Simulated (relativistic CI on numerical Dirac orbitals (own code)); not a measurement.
**One change at a time: Es7+**

Base calculation: Dirac-Coulomb-Breit CI, orbitals from a KLI potential per configuration, model QED (radiative potential, 1s self-energy scaled to tabulated hydrogen-like ionisation energies), unscaled Slater integrals.

Configuration list (outside the closed core [Xe] 4f14 5d10 6p6): 5f⁶6s², 5f⁵6s²7s, 5f⁸, 5f⁷6s, 5f⁴6s²7s², 5f⁵6s²8s. Levels of other configurations are missing.

Variants: (1) QED terms removed. Shifts of the energy above 5f⁶6s² ⁵D0, in cm⁻¹, for the lowest level and the first level of each name with at least 55 % of one term (blank where a level changes its place among those of its configuration and J or its character, or is not in the variant):

```
      Level     Base    Δ(1)
 5f⁶6s² ⁵D0      0.0     0.0
 5f⁶6s² ⁷F1   6310.7   -53.0
 5f⁶6s² ⁷F2  11862.1   -86.8
 5f⁶6s² ⁷F3  16366.0  -106.1
 5f⁶6s² ⁷F4  20054.5  -117.1
 5f⁶6s² ⁷F5  22891.6  -119.8
 5f⁶6s² ⁵D2  40290.5  -123.2
 5f⁶6s² ⁵L7  41825.6   -99.9
 5f⁶6s² ⁵L8  46767.1  -118.3
 5f⁶6s² ⁵L9  49769.7  -128.8
 5f⁶6s² ⁵F1  55587.5  -127.2
5f⁶6s² ³O11  66843.8  -148.9
5f⁶6s² ³O12  68831.8  -151.3
 5f⁶6s² ⁵K9  69037.4  -155.8
```

At this charge configurations can still be misplaced by up to about 7 % of their energy. Terms inside the open d or f shell come out 10 to 20 % too wide with unscaled integrals. Levels and lines within the n = 5 or 6 shells can be off by up to 10 % or somewhat more, and those that change n by about 2 %, since core polarisation is missing.

Ionisation energy from the two ground configurations alone: base 115.748 eV; QED terms removed 115.692 eV. The NIST ASD value (theoretical) is 112.9 eV. The gap of more than 2 % comes from missing correlation, or from a tabulated value that is itself an estimate.

LS names give the leading component of a level, which can be under half, so a name can repeat, a term be missing and a line seem to break the LS rules.

Timing: of two timed runs behind this, the shorter took 1.5 s of wall time and the longer 1.7 s, on one thread (processor not recorded).
